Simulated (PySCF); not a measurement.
rhenium atom (Re), sextet (core potentials on Re).

Input for PySCF:
```python
from pyscf import gto, scf, dft

mol = gto.M(
    atom='''
Re    0.000000    0.000000    0.000000
''',
    basis='def2-svp',
    ecp={'Re': 'def2-svp'},
    charge=0,
    spin=5,
    verbose=4,
)

mf = dft.UKS(mol)
mf.xc = 'pbe0'
mf.grids.atom_grid = (99, 590)
mf.grids.prune = None
mf.kernel()
```

Problem. What does this run give for the HOMO energy and <S^2>?

Solution. 
* **HOMO energy**: -5.32 eV
* **<S^2>**: 8.766

These values belong to the state on which the SCF converged, which isn't shown to be the lowest.
